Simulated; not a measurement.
Reaction (formal exchange of groups at a B–S bond): `BSC(=C)Cl` + `C1CC1` → `BC1CC1` + `C=C(S)Cl`

Program: an electronic-structure code. Geometries: PBE0-D4/def2-TZVP. ΔE: electronic, gas phase. CCSD(T)/CBS is the MP2 limit (def2-TZVPP, def2-QZVPP) plus CCSD(T) − MP2 in def2-TZVPP, frozen cores. Each species was taken in one conformer, which may not be the lowest.

`BSC(=C)Cl`:

Cartesian coordinates in Å:
```
B -0.438 0.877 1.909
S -0.557 0.988 0.163
C 0.212 -0.417 -0.585
C 0.238 -0.508 -1.908
Cl 0.907 -1.638 0.400
H -0.942 1.803 2.466
H 0.089 -0.024 2.472
H -0.206 0.273 -2.514
H 0.697 -1.353 -2.403
```

`C1CC1`:

```xyz
9

C     0.814   -0.222   -0.189
C    -0.359   -0.264    0.741
C    -0.455    0.486   -0.551
H     1.668    0.380    0.096
H     1.066   -1.124   -0.732
H    -0.301    0.308    1.658
H    -0.904   -1.196    0.830
H    -1.065    0.064   -1.340
H    -0.463    1.568   -0.512
```

`BC1CC1`:

Cartesian coordinates in Å:
```
B 0.633 1.404 0.464
C -0.452 0.429 0.044
C -0.064 -0.672 -0.950
C -0.290 -1.039 0.452
H 1.763 1.007 0.548
H 0.402 2.553 0.710
H -1.484 0.755 -0.037
H 0.950 -0.662 -1.328
H -0.820 -0.928 -1.682
H -1.205 -1.556 0.712
H 0.565 -1.290 1.068
```

`C=C(S)Cl`:

Cartesian coordinates in Å:
```
C -1.112 0.162 0.254
C 0.111 -0.007 -0.230
S 1.302 -1.019 0.562
Cl 0.570 0.678 -1.750
H -1.369 -0.236 1.228
H -1.869 0.688 -0.312
H 2.369 -0.266 0.248
```

```
    species  CCSD(T)/CBS(def2) energy (Eh)
`BSC(=C)Cl`                     -960.84027
    `C1CC1`                     -117.73368
   `BC1CC1`                     -143.11681
 `C=C(S)Cl`                     -935.43076
```

(1) Work out ΔE.

(2) What do rigid-rotor, harmonic-oscillator terms from PBE0-D4/def2-TZVP frequencies (298.15 K, 1 bar) make of the CCSD(T)/CBS value? (Estimate.)

Largest T1 diagnostic among the species: 0.014.

## Answers

(1) ΔE = (-143.11681) + (-935.43076) − (-960.84027) − (-117.73368) = 0.02638 Eh = +16.6 kcal/mol.

(2) Computed: ΔZPE = -1.8 kcal/mol, ΔH = +15.0 kcal/mol, ΔS = 18 J/(mol·K), ΔG = +13.7 kcal/mol. Modes under 50 cm⁻¹ make the entropy rough.

At CCSD(T), def2-SVP lies +1.8 kcal/mol from the extrapolated value and def2-TZVPP +0.3 kcal/mol. From BLYP to BHLYP (50 % exact exchange), in def2-TZVPP and without D4, ΔE moves by −0.7 kcal/mol.

Wall times of runs on species here (7 to 11 atoms): CCSD(T)/def2-SVP single point (4 runs), 1.5 to 3.8 s each; PBE0-D4/def2-TZVPP single point (4 runs), 2.2 to 3.4 s each; MP2/def2-QZVPP single point (4 runs), 14 to 28 s each; PBE0-D4/def2-TZVP relaxation (4 runs), 9.5 to 28 s each; CCSD(T)/def2-TZVPP single point (4 runs), 32 to 94 s each; PBE0-D4/def2-TZVP vibrational analysis (4 runs), 75 s to 2.6 min each. They ran on 2 to 4 threads of various Arm Neoverse and Intel Xeon processors (where recorded). Some hosts were shared, and the program was a development build.
